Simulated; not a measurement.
Reaction (formal hydrolysis of a Ge–C bond): `[F][GeH2][C](F)(F)F` + H₂O → `[OH][GeH2][F]` + `FC(F)F`

Isolated molecules relaxed with PBE0-D4/def2-TZVP; ΔE leaves out vibrations. CCSD(T)/CBS is the MP2 limit (def2-TZVPP, def2-QZVPP) plus CCSD(T) − MP2 in def2-TZVPP, frozen cores. This one scheme is used for every species. DFT in def2-TZVPP. For Ge outer-core shells are correlated without core-valence functions, which leaves a few kJ/mol of doubt a bond. Scalar relativity is left out up to krypton. Each species was taken in one conformer, which may not be the lowest.

| species | PBE energy (Eh) |
| --- | --- |
| `[F][GeH2][C](F)(F)F` | -2515.17407 |
| H₂O | -76.38007 |
| `[OH][GeH2][F]` | -2253.51864 |
| `FC(F)F` | -338.06606 |

(1) Work out ΔE.

(2) What do rigid-rotor, harmonic-oscillator terms from PBE0-D4/def2-TZVP frequencies (298.15 K, 1 bar) make of the CCSD(T)/CBS value? (An estimate is asked.)

Largest T1 diagnostic among the species: 0.013.

## Answers

(1) ΔE = (-2253.51864) + (-338.06606) − (-2515.17407) − (-76.38007) = -0.03056 Eh = -80.2 kJ/mol. CCSD(T)/CBS gives -87.1 kJ/mol.

(2) Computed: ΔZPE = +9.8 kJ/mol, ΔH = -82.2 kJ/mol, ΔS = 2 J/(mol·K), ΔG = -82.8 kJ/mol. Modes under 50 cm⁻¹ make the entropy rough.

From PBE to PBE0 (25 % exact exchange), in def2-TZVPP and without D4, ΔE moves by −6.8 kJ/mol. In def2-TZVPP, CCSD(T) changes the Hartree–Fock value by +21.7 kJ/mol (the triples alone add +2.4 kJ/mol) and MP2 changes it by +17.6 kJ/mol.

Wall-clock times of runs on species here (3 to 8 atoms): PBE0-D4/def2-TZVPP single point (4 runs), 0.2 to 2.8 s each; PBE0-D4/def2-TZVP vibrational analysis (4 runs), 0.8 s to 2.3 min each. They ran on 2 to 4 threads of various AMD EPYC and Arm Neoverse processors (where recorded). Some hosts were shared with other jobs. The program was a development build.
